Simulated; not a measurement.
`C[SiH](O)O[SiH3]` + HCl → `C[SiH](O)Cl` + `O[SiH3]`  (ligand exchange at the Si–O bond)

Program: an electronic-structure code. Geometries: PBE0-D4/def2-TZVP. ΔE: electronic, gas phase. CBS: MP2 limit from def2 TZ/QZ plus the TZ coupled-cluster correction, frozen cores. This one scheme is used for every species. DFT in def2-TZVPP. B3LYP here is the variant with VWN-RPA as its local correlation; programs differ in this. One conformer a species, not always the lowest.

Question: Is it downhill or uphill in electronic energy at CCSD(T)/CBS, and by how much? (Estimate.)

Answer: The calculation gave: Uphill: ΔE = +5.2 kcal/mol.

Question: What do these levels give: PBE0-D4, ωB97X-V, PBE, B3LYP, MP2/def2-TZVPP, CCSD/def2-TZVPP, CCSD(T)/def2-TZVPP, HF/def2-QZVPP, MP2/def2-QZVPP, SCS-MP2/def2-QZVPP, HF/CBS(def2), CCSD/CBS(def2)? (Estimate.)

Answer: the program gave: PBE0-D4 3.4, ωB97X-V 4.6, PBE 1.7, B3LYP 4.4, MP2/def2-TZVPP 4.9, CCSD/def2-TZVPP 6.3, CCSD(T)/def2-TZVPP 6.0, HF/def2-QZVPP 7.0, MP2/def2-QZVPP 4.6, SCS-MP2/def2-QZVPP 5.3, HF/CBS(def2) 7.1, CCSD/CBS(def2) 5.5 kcal/mol.

Largest T1 diagnostic among the species: 0.011.

From PBE to PBE0 (25 % exact exchange), in def2-TZVPP and without D4, ΔE moves by +0.9 kcal/mol. The D4 term adds +1.2 kcal/mol with B3LYP and +0.8 kcal/mol with PBE0; it sums over pairs of atoms, weighted by their polarisabilities, and B3LYP, whose exchange is more repulsive, gets the larger term.

Wall-clock times of runs on species here (2 to 13 atoms): CCSD(T)/def2-QZVPP single point, 0.95 s on 2 threads; PBE0-D4/def2-TZVP relaxation (4 runs), 0.65 to 52 s each on 2 threads, plus one NVIDIA H100 GPU for one of the runs. The processor was AMD EPYC 7R13 (where recorded). Some hosts and some GPUs were shared, and the program was a development build.
